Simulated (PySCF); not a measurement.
## Computed NMR parameters against published values

Cartesian coordinates in Å; atom numbers follow the order of the lines, from 1:
```xyz
12

O     2.0543    0.5653   -1.0070
C     0.8949    0.1838   -0.4239
C    -0.1034    1.1298   -0.2452
C    -1.2829    0.7276    0.3532
C    -1.4259   -0.5950    0.7497
N    -0.4725   -1.5024    0.5795
C     0.6583   -1.1186    0.0066
H     2.6464   -0.1908   -1.0644
H     0.0574    2.1499   -0.5726
H    -2.0884    1.4347    0.5111
H    -2.3416   -0.9363    1.2220
H     1.4273   -1.8805   -0.1229
```

Published estimates (parent shift plus substituent increments) and measurements: δ ¹³C C2 155.0; C5 141.2; C7 139.1; C4 124.9; C3 123.5 ppm (estimated from measurements, as parent shift plus tabulated substituent increment; solution, not stated per compound (mostly CDCl3 or CCl4); Pretsch, Buehlmann, Badertscher, Structure Determination of Organic Compounds, 4th ed. (2009)).

- GIAO B97-2/pcSseg-2 shieldings
- geometry from PBE0-D3(BJ)/def2-TZVP
- run in PySCF 2.14.0 with density-fitted response routines
- relativity neglected, one computed conformer, isolated molecule

(1) Set the calculated values beside the experiment.

(2) How far are the unscaled ¹³C shifts from the references?

Results:

(1) 
Reference values: estimated from measurements, as parent shift plus tabulated substituent increment (solution, not stated per compound (mostly CDCl3 or CCl4); Pretsch, Buehlmann, Badertscher, Structure Determination of Organic Compounds, 4th ed. (2009)).
```csv
atoms,quantity,reference,computed,"computed, scaled"
C2,δ ¹³C,155.0,160.3,152.6
C5,δ ¹³C,141.2,149.3,142.0
C7,δ ¹³C,139.1,142.6,135.5
C4,δ ¹³C,124.9,130.1,123.4
C3,δ ¹³C,123.5,126.7,120.2
```

Computed shifts are σ(ref) − σ with the named reference compound (TMS for H and C) calculated as an isolated molecule at the same level. The measured values may be among those fitted. Scaled to experiment by linear calibration (H and C: mostly CDCl3 data, vs TMS): ¹³C: δ = 176.83 − 0.965σ (rms 2.0 ppm, 507 shifts, 2.1 ppm with the 1 outlier that the fit left out). Occasional misses reach two or three times the rms, and more in compound classes unlike the fitted ones.

(2) Mean signed difference +5.06 ppm, mean absolute 5.06 ppm over 5 comparisons; the largest is +8.1 ppm at C5 (aromatic CH next to a ring nitrogen).

The B97-2/pcSseg-2 NMR shielding run behind this (12 atoms in its input) took 47 s of wall time on one thread of Arm Neoverse V1, with a peak memory of 1.3 GiB. The host was shared with other jobs.
